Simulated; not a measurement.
Program: an electronic-structure code. Geometries: PBE0-D4/def2-TZVP. ΔE: electronic, gas phase. CCSD(T)/CBS is the MP2 limit (def2-TZVPP, def2-QZVPP) plus CCSD(T) − MP2 in def2-TZVPP, frozen cores. This one scheme is used for every species. Functionals use def2-TZVPP. B3LYP here is the variant with VWN-RPA as its local correlation; programs differ in this. For Se outer-core shells are correlated without core-valence functions, which leaves a few kJ/mol of doubt a bond. Scalar relativity is left out up to krypton. Each species was taken in one conformer, which may not be the lowest.

Consider the formal exchange of groups at the Se–Si bond: `C[Si]1([SeH])CO1` + `NBF` → `NB(F)[SeH]` + `C[SiH]1CO1`.

`C[Si]1([SeH])CO1`:

Z-matrix (Å, degrees):
```
C
Si 1 1.850
H 1 1.092 2 109.5
H 1 1.093 2 110.5 3 -119.6
H 1 1.092 2 111.0 3 120.3
Se 2 2.260 1 109.2 3 -179.3
C 2 1.802 1 124.9 3 -19.0
O 2 1.653 1 118.7 3 41.4
H 6 1.468 2 92.1 1 -179.3
H 7 1.088 2 122.0 1 -160.3
H 7 1.089 2 123.1 1 2.6
```

`NBF`:

```xyz
6

N    -0.292   -0.113   -0.657
B     0.224    0.094    0.616
F     1.517    0.406    0.754
H    -1.255   -0.348   -0.816
H     0.265   -0.038   -1.492
H    -0.458    0.000    1.595
```

`NB(F)[SeH]`:

```xyz
7

N    -0.716    0.585    0.810
B    -0.084   -0.037   -0.263
F    -0.702   -0.089   -1.446
Se    1.702   -0.840   -0.073
H    -0.316    0.663    1.727
H    -1.629    0.997    0.714
H     1.744   -1.279   -1.470
```

`C[SiH]1CO1`:

```xyz
10

C    -0.087   -1.183   -1.035
Si   -0.052    0.523   -0.316
C    -0.017    0.866    1.455
O     1.228    0.930    0.661
H    -1.086   -1.430   -1.404
H     0.201   -1.919   -0.282
H     0.607   -1.257   -1.876
H    -0.493    1.570   -1.268
H    -0.301    1.832    1.869
H     0.001    0.069    2.197
```

Question: Is it downhill or uphill in electronic energy at CCSD(T)/CBS, and by how much? (An estimate is asked.)

Answer: Computed: Uphill: ΔE = +6.8 kcal/mol.

Question: What do these levels give: PBE-D4, r2SCAN-D4, B3LYP-D4, ωB97X-V, r2SCAN, B3LYP, HF/def2-TZVPP, MP2/def2-TZVPP, CCSD/def2-TZVPP, HF/def2-QZVPP, SCS-MP2/def2-QZVPP, HF/CBS(def2)? (Estimate.)

Answer: the program gave: PBE-D4 6.4, r2SCAN-D4 6.1, B3LYP-D4 6.8, ωB97X-V 6.0, r2SCAN 5.9, B3LYP 5.8, HF/def2-TZVPP 5.9, MP2/def2-TZVPP 6.9, CCSD/def2-TZVPP 6.0, HF/def2-QZVPP 6.0, SCS-MP2/def2-QZVPP 6.9, HF/CBS(def2) 6.0 kcal/mol.

Largest T1 diagnostic among the species: 0.013.

The D4 term adds +1.0 kcal/mol with B3LYP and +0.6 kcal/mol with PBE0; it sums over pairs of atoms, weighted by their polarisabilities, and B3LYP, whose exchange is more repulsive, gets the larger term.

Wall-clock times of runs on species here (6 to 11 atoms): PBE-D4/def2-TZVPP single point (4 runs), 0.45 to 14 s each on 2 to 4 threads; B3LYP-D4/def2-TZVPP single point (4 runs), 0.6 to 23 s each on 2 to 4 threads; wB97X-V/def2-TZVPP single point (4 runs), 1.1 to 32 s each on 2 to 4 threads; PBE0-D4/def2-TZVP relaxation (4 runs), 3 s to 2.5 min each on 2 to 4 threads; CCSD(T)/def2-TZVPP single point (4 runs), 3.1 s to 7 min each on 2 to 4 threads; CCSD(T)/def2-QZVPP single point, 2.8 min on 2 threads. They ran on various AMD EPYC, Arm Neoverse and Intel Xeon processors (where recorded). Some hosts were shared with other jobs. The program was a development build.
